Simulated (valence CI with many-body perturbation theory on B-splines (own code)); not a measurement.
E1 line list for Ts101+

Method: configuration interaction combined with many-body perturbation theory (CI+MBPT): six valence electrons over a frozen Dirac-Fock core [Ne], radial functions for each j: 9 s, 9 p, 8 d, 6 f, 3 g, 1 h, with the one-electron correlation potential Σ1 (screened to all orders), the two-electron term Σ2, the three-electron term Σ3, Breit, model QED; selected single and double excitations, second order for the rest, scaled by the run's own slope (own B-spline code, finite nucleus).

No measured spectrum was set against this ion. As an estimate, large intervals hold to a few tenths of a per cent, small ones and those within an open d or f shell to about a per cent. Among the levels kept, up to 1800 cm⁻¹ of a level comes from second order outside the variational space, and about a tenth of that is noise between levels of different J, which matters for small intervals. The start configuration was taken from a lighter ion of the sequence.

Lines 51 to 100 of 194 in falling wavelength, among levels below 38670 × 10³ cm⁻¹, chosen from the strongest by gf and those to the six lowest levels. Wavelengths and rates use the calculated energies. Electric multipoles are in the length gauge with retardation, E1 and E2 with the static RPA response of the core. Weak lines are less certain than strong ones. Lines between different terms over intervals too small for the method are left out, as are lines whose strength nearly cancels. The highest levels of a list are the least certain.

Levels are named by their leading jj configuration (3d3/2^4 stands for four electrons in 3d with j = 3/2), which in mixed levels can hold well under half, so a name can repeat and another be missing. Letters in brackets count levels of one name in rising energy.

```tsv
λ vac (nm)	Upper	Lower	A (s⁻¹)	log gf	Branch %
3.096	(3s 3p1/2^2 3p3/2^2 3d3/2) J=1 [b]	(3s^2 3p1/2 3p3/2^2 3d3/2) J=0	3.20e+10	-1.86	0.0
3.076	(3s^2 3p1/2 3p3/2 3d3/2^2) J=2 [a]	(3s^2 3p1/2 3p3/2^2 3d3/2) J=3 [a]	7.17e+10	-1.29	0.1
3.068	(3s 3p1/2^2 3p3/2^2 3d3/2) J=1 [b]	(3s^2 3p1/2 3p3/2^2 3d3/2) J=2 [a]	5.06e+10	-1.67	0.1
3.063	(3s^2 3p1/2 3p3/2^2 3d3/2) J=1 [b]	(3s^2 3p1/2 3p3/2^3) J=2	1.04e+11	-1.36	0.2
3.060	(3s^2 3p1/2 3p3/2 3d3/2^2) J=2 [a]	(3s^2 3p1/2 3p3/2^2 3d3/2) J=1 [b]	1.02e+10	-2.15	0.0
3.057	(3s 3p1/2^2 3p3/2^2 3d3/2) J=3 [b]	(3s^2 3p1/2 3p3/2^2 3d3/2) J=4	1.45e+11	-0.85	0.1
3.048	(3s^2 3p1/2 3p3/2^2 3d3/2) J=3 [a]	(3s^2 3p1/2 3p3/2^3) J=2	1.53e+10	-1.83	0.4
3.039	(3s^2 3p1/2 3p3/2^2 3d3/2) J=2 [a]	(3s^2 3p1/2 3p3/2^3) J=1	9.82e+09	-2.17	1.1
3.037	(3s 3p1/2^2 3p3/2^2 3d3/2) J=1 [a]	(3s 3p1/2^2 3p3/2^3) J=2	6.74e+10	-1.55	0.1
3.017	(3s^2 3p1/2^2 3d3/2 3d5/2) J=2	(3s^2 3p1/2^2 3p3/2 3d5/2) J=1	1.64e+10	-1.95	0.3
3.012	(3s^2 3p1/2^2 3p3/2 3d3/2) J=1	(3s^2 3p1/2^2 3p3/2^2) J=0	2.00e+10	-2.09	30.2
3.011	(3s^2 3p1/2 3p3/2^2 3d3/2) J=0	(3s^2 3p1/2 3p3/2^3) J=1	5.34e+10	-2.14	11.1
3.004	(3s^2 3p1/2 3p3/2 3d3/2^2) J=3	(3s^2 3p1/2 3p3/2^2 3d3/2) J=2 [b]	3.08e+09	-2.54	0.0
2.993	(3s^2 3p1/2^2 3d3/2 3d5/2) J=3	(3s^2 3p1/2^2 3p3/2 3d5/2) J=3	1.07e+10	-2.00	0.2
2.991	(3s^2 3p1/2 3p3/2 3d3/2^2) J=2 [a]	(3s^2 3p1/2 3p3/2^2 3d3/2) J=2 [a]	5.80e+09	-2.41	0.0
2.989	(3s 3p1/2^2 3p3/2^2 3d3/2) J=0	(3s^2 3p1/2 3p3/2^2 3d3/2) J=1 [b]	2.18e+11	-1.53	0.2
2.972	(3s 3p1/2^2 3p3/2^2 3d3/2) J=1 [c]	(3s^2 3p1/2 3p3/2^2 3d3/2) J=1 [b]	1.90e+10	-2.12	0.0
2.958	(3s 3p1/2^2 3p3/2^2 3d3/2) J=3 [a]	(3s 3p1/2^2 3p3/2^3) J=2	3.50e+10	-1.49	0.1
2.932	(3s 3p1/2^2 3p3/2^2 3d3/2) J=1 [c]	(3s^2 3p1/2 3p3/2^2 3d3/2) J=0	1.48e+10	-2.24	0.0
2.928	(3s^2 3p1/2^2 3d3/2 3d5/2) J=1	(3s^2 3p1/2^2 3p3/2 3d5/2) J=1	1.04e+10	-2.40	0.2
2.918	(3s 3p1/2^2 3p3/2^2 3d3/2) J=1 [b]	(3s^2 3p1/2 3p3/2^2 3d3/2) J=1 [a]	3.34e+10	-1.89	0.0
2.917	(3s 3p1/2^2 3p3/2^2 3d3/2) J=2 [b]	(3s^2 3p1/2 3p3/2^2 3d3/2) J=3 [a]	2.37e+10	-1.82	0.0
2.903	(3s 3p1/2^2 3p3/2^2 3d3/2) J=2 [b]	(3s^2 3p1/2 3p3/2^2 3d3/2) J=1 [b]	1.20e+10	-2.12	0.0
2.898	(3s^2 3p1/2 3p3/2 3d3/2^2) J=1 [b]	(3s^2 3p1/2 3p3/2^2 3d3/2) J=1 [c]	7.32e+09	-2.56	0.0
2.891	(3s 3p1/2^2 3p3/2^2 3d3/2) J=2 [c]	(3s^2 3p1/2 3p3/2^2 3d3/2) J=2 [b]	6.21e+09	-2.41	0.0
2.876	(3s^2 3p1/2^2 3p3/2 3d3/2) J=2	(3s^2 3p1/2^2 3p3/2^2) J=2	2.97e+10	-1.74	100.0
2.871	(3s^2 3p1/2 3p3/2 3d3/2^2) J=2 [b]	(3s^2 3p1/2 3p3/2^2 3d3/2) J=1 [c]	1.16e+10	-2.14	0.0
2.862	(3s^2 3p1/2^2 3d3/2^2) J=2	(3s^2 3p1/2^2 3p3/2 3d3/2) J=1	2.75e+10	-1.77	32.0
2.860	(3s^2 3p1/2^2 3d3/2 3d5/2) J=2	(3s^2 3p1/2^2 3p3/2 3d5/2) J=3	2.23e+10	-1.86	0.4
2.850	(3s^2 3p1/2^2 3d3/2^2) J=2	(3s^2 3p1/2^2 3p3/2 3d3/2) J=3	2.38e+10	-1.84	27.8
2.830	(3s^2 3p1/2^2 3d3/2 3d5/2) J=4	(3s^2 3p1/2^2 3p3/2 3d5/2) J=3	1.13e+10	-1.91	0.2
2.806	(3s^2 3p1/2 3p3/2 3d3/2^2) J=1 [b]	(3s^2 3p1/2 3p3/2^2 3d3/2) J=2 [c]	3.94e+10	-1.86	0.0
2.795	(3s^2 3p1/2^2 3d3/2 3d5/2) J=3	(3s^2 3p1/2^2 3p3/2 3d5/2) J=2	1.97e+10	-1.79	0.4
2.788	(3s^2 3p1/2 3p3/2 3d3/2^2) J=4	(3s^2 3p1/2 3p3/2^2 3d3/2) J=4	1.20e+10	-1.90	0.0
2.787	(3s 3p1/2^2 3p3/2^2 3d3/2) J=0	(3s^2 3p1/2 3p3/2^2 3d3/2) J=1 [a]	2.63e+10	-2.51	0.0
2.784	(3s^2 3p1/2 3p3/2^2 3d3/2) J=2 [b]	(3s^2 3p1/2 3p3/2^3) J=2	1.52e+10	-2.05	0.1
2.782	(3s^2 3p1/2 3p3/2 3d3/2^2) J=2 [b]	(3s^2 3p1/2 3p3/2^2 3d3/2) J=2 [c]	8.95e+09	-2.28	0.0
2.778	(3s^2 3p1/2^2 3p3/2 3d3/2) J=3	(3s^2 3p1/2^2 3p3/2^2) J=2	1.31e+10	-1.97	100.0
2.767	(3s^2 3p1/2^2 3p3/2 3d3/2) J=1	(3s^2 3p1/2^2 3p3/2^2) J=2	4.61e+10	-1.80	69.8
2.754	(3s^2 3p1/2^2 3d3/2^2) J=2	(3s^2 3p1/2^2 3p3/2 3d3/2) J=2	3.45e+10	-1.71	40.2
2.739	(3s^2 3p1/2 3p3/2 3d3/2^2) J=4	(3s^2 3p1/2 3p3/2^2 3d3/2) J=3 [a]	1.57e+10	-1.80	0.0
2.684	(3s^2 3p1/2^2 3d3/2 3d5/2) J=3	(3s^2 3p1/2^2 3p3/2 3d5/2) J=4	1.59e+10	-1.92	0.3
2.679	(3s^2 3p1/2 3p3/2 3d3/2^2) J=3	(3s^2 3p1/2 3p3/2^2 3d3/2) J=2 [a]	1.43e+10	-1.97	0.0
2.673	(3s^2 3p1/2 3p3/2 3d3/2^2) J=2 [b]	(3s^2 3p1/2 3p3/2^2 3d3/2) J=3 [b]	3.41e+10	-1.74	0.0
2.673	(3s^2 3p1/2 3p3/2 3d3/2^2) J=1 [a]	(3s^2 3p1/2 3p3/2^2 3d3/2) J=1 [b]	3.06e+10	-2.01	0.0
2.670	(3s^2 3p1/2 3p3/2 3d3/2^2) J=2 [a]	(3s 3p1/2^2 3p3/2^3) J=2	5.97e+09	-2.50	0.0
2.652	(3s 3p1/2^2 3p3/2^2 3d3/2) J=2 [c]	(3s^2 3p1/2 3p3/2^2 3d3/2) J=3 [a]	2.39e+10	-1.90	0.0
2.620	(3s^2 3p1/2 3p3/2 3d3/2^2) J=1 [a]	(3s^2 3p1/2 3p3/2^2 3d3/2) J=2 [a]	3.28e+10	-1.99	0.0
2.612	(3s 3p1/2^2 3p3/2^2 3d3/2) J=3 [b]	(3s 3p1/2^2 3p3/2^3) J=2	5.48e+09	-2.41	0.0
2.608	(3s^2 3p1/2^2 3d3/2 3d5/2) J=1	(3s^2 3p1/2^2 3p3/2 3d5/2) J=2	3.70e+10	-1.95	0.7
```

**Question.** How does gf follow from A for the line at 3.096 nm?

**Answer.** gf = 1.4992 × (2J+1)_upper × A / σ², with σ = 3229523 cm⁻¹ and 2J+1 = 3: gf = 0.0138.

Cost: the run behind this took 6.5 min on one thread of Intel Xeon at 2.3 GHz. The host was shared with other jobs, which can slow a run.
